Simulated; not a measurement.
```yaml
crystal:
  periodic: [false, false, false]
  atoms:
    - {symbol: C, position_ang: [-0.684605, 0.260856, 1.164568]}
    - {symbol: N, position_ang: [0.429885, -0.160572, 0.316083]}
    - {symbol: B, position_ang: [1.047897, -0.011471, -1.258379]}
    - {symbol: F, position_ang: [1.402939, -1.296197, -1.188963]}
    - {symbol: F, position_ang: [0.953891, 0.664679, -1.797208]}
    - {symbol: H, position_ang: [-1.744466, -0.322353, 0.317981]}
    - {symbol: H, position_ang: [-0.873894, 0.703235, 1.726499]}
basis:
  gaussian: {orbitals: def2-TZVPP, nuclear_model: gaussian, point_charges: [{charge: -1.00, position_ang: [4.128, 0.491, -0.560]}]}
magnetization: {spin_polarized: true, initial_magnetization: 6}
hamiltonian: {xc: {name: wB97X-V}}
```

```sh
$ dft run in.yaml --threads 2 --pin off --events-out ev --progress --plain --max-ram 4352MiB
```

It prints (some lines left out):

```
Functional definition: wB97X-V
934 factors; their error is unknown
211 factors; integrals over basis functions are off by at most 2.0e-5 eV
mean field evaluation 1: about -8628.0900 eV, gradient 4.0e1 eV
mean field evaluation 2: about -8628.2639 eV, gradient 4.2e1 eV
mean field evaluation 4: about -8635.5515 eV, gradient 6.0e0 eV
mean field evaluation 8: about -8636.3807 eV, gradient 7.7e-1 eV
mean field evaluation 16: about -8636.4612 eV, gradient 1.6e-2 eV
mean field evaluation 32: about -8636.4612 eV, gradient 2.0e-5 eV
mean field -8636.46120921 eV, -317.3840954349 hartree, gradient 2.0e-5 eV, S^2 12.007447; 2 other end points of the search recorded, 0 dependent functions left out
reference -8636.46121142 eV, -317.3840955159 hartree; 22, 16 occupied and 161, 167 virtual orbitals, 934 factors
Total energy: -8636.46121142 eV, -317.3840955159 hartree
```

Something in this input is off. What?

The spin is set far too high for this molecule. The run converged. The result belongs to that input, not to the molecule as meant.
